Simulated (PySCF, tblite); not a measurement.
Isomers of C7H13NSi, one GFN2-xTB conformer each. Single-point energies are computed at PBE0/pcSseg-1 (PySCF, gas phase, no added dispersion term), electronic only.

Question: Rank them by PBE0/pcSseg-1 energy, lowest first (kcal/mol).
A. `[CH3:1]/[CH:2]=[C:3](\[C:4]#[N:5])[C:6]([CH3:7])([CH3:8])[SiH3:9]` with C2–C3–C6–C7 11°
B. `[H]/[N:9]=[CH:8]/[C@@H:7]1[C@H:4]([C:2](=[CH2:1])[CH3:3])[CH2:5][SiH2:6]1` with C1–C2–C4–C5 -128°, Si6–C7–C8–N9 34°, C2–C4–C5–Si6 -108°, C4–C5–Si6–C7 -11°, C5–Si6–C7–C8 135°, C2–C4–C7–Si6 107°
C. `[CH2:1]=[CH:2][C@@H:3]1[CH:4]=[CH:5][C@H:6]([NH:7][CH3:8])[SiH2:9]1` with C1–C2–C3–C4 -134°, C5–C6–N7–C8 165°
D. `[H]/[N:5]=[C:4](\[CH:2]([CH3:1])[CH3:3])[CH2:6][C:7]#[C:8][SiH3:9]` with C1–C2–C4–N5 -68°, C2–C4–C6–C7 -53°
E. `[CH2:1]=[CH:2][CH2:3][N:4]([SiH3:5])[CH2:6][C:7]1=[CH:8][CH2:9]1` with C1–C2–C3–N4 -92°, C2–C3–N4–Si5 84°, C3–N4–C6–C7 77°, N4–C6–C7–C8 -139°

Answer: A (0.0), C (14.5), B (16.6), D (22.5), E (56.1).

As drawn, the lowest has a C≡N group and an Si–C bond, which the highest lacks; the highest has a three-membered ring, which the lowest lacks. Neighbours under 2.5 kcal/mol apart (C=C[C@@H]1C=C[C@H](NC)[SiH2]1 and [H]/N=C/[C@H]1[SiH2]C[C@H]1C(=C)C) can change places with a better method, another conformer or zero-point energy. GFN2-xTB itself gives, in the same order: 0.0, 14.4, 17.0, 15.7, 28.7. Both levels put the same isomer lowest; measured from each level's own lowest isomer, the values differ by up to 27.4 kcal/mol (C=CCN([SiH3])CC1=CC1: 28.7 against 56.1).

Q: Which frontier levels, dipoles and rotational constants go with these structures?

A: 
| SMILES | HOMO (eV, PBE0/pcSseg-1) | LUMO (eV) | dipole (D) | A, B, C (MHz) |
| --- | --- | --- | --- | --- |
| C/C=C(\C#N)C(C)(C)[SiH3] | -7.35 | -1.11 | 3.96 | 1724, 1052, 890.3 |
| C=C[C@@H]1C=C[C@H](NC)[SiH2]1 | -6.25 | -0.05 | 1.34 | 2743, 822.8, 732.0 |
| [H]/N=C/[C@H]1[SiH2]C[C@H]1C(=C)C | -7.01 | -0.05 | 1.33 | 1747, 1260, 936.4 |
| [H]/N=C(/CC#C[SiH3])C(C)C | -7.26 | -0.24 | 2.10 | 2367, 621.6, 549.5 |
| C=CCN([SiH3])CC1=CC1 | -6.48 | -0.14 | 0.94 | 1589, 1197, 935.4 |

Q: What happens when harmonic zero-point energies from GFN2-xTB frequencies are added?

A: 
```tsv
SMILES	ZPE (kcal/mol)	electronic (kcal/mol)	with ZPE (kcal/mol)
C/C=C(\C#N)C(C)(C)[SiH3]	109.8	0.0	0.0
C=C[C@@H]1C=C[C@H](NC)[SiH2]1	111.9	14.5	16.6
[H]/N=C/[C@H]1[SiH2]C[C@H]1C(=C)C	111.8	16.6	18.6
[H]/N=C(/CC#C[SiH3])C(C)C	109.6	22.5	22.3
C=CCN([SiH3])CC1=CC1	109.3	56.1	55.6
```

The zero-point energies span 2.6 kcal/mol. The order is unchanged.

Wall-clock times with 22 atoms in the input: PBE0/pcSseg-1 NMR shielding in PySCF (5 runs), 46 s to 3.2 min each. They ran on one thread of various Arm Neoverse and Intel Xeon processors. The times give a sense of scale. The hosts were shared with other jobs, which can slow a run.
